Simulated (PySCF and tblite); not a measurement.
Results of a calculation; reference values are marked as such.
C5H5FO, numbered as in [CH3:1][c:2]1[cH:3][cH:4][c:5]([F:6])[o:7]1.

Conformers came from 45 starts (ETKDG and KDG, MMFF94s, GFN2-xTB); geometries are GFN2-xTB. Weights use PBE0-D3(BJ)/def2-SVP (IEF-PCM, water) energies plus GFN2-xTB zero-point and thermal terms (modes under about 100 cm⁻¹ blended into free rotors). Symmetry numbers and mirror images are counted. Conformers within 2.5 kcal/mol (GFN2-xTB free energy) were kept, 6 at most. GIAO shieldings: KT3/pcSseg-1 (IEF-PCM, water). Shifts are against TMS (¹H), TMS (¹³C) at the same level. (PySCF 2.14, tblite 0.8.)

What shifts does this protocol give at 298.15 K under fast conformational exchange?

¹H: 6.24 (H3, 1H), 5.57 (H4, 1H), 2.44 (H1, 3H) ppm. ¹³C: 157.7 (C5), 138.2 (C2), 104.7 (C3), 81.4 (C4), 17.1 (C1) ppm.

Shifts are unscaled: against experiment ¹³C can be off by 15 ppm or more and ¹H by 0.8 ppm.

Run time: the calculation behind this (12 atoms in its input) took 13 s of wall time on one thread of Arm Neoverse V2. The host was shared, so the time is rough.
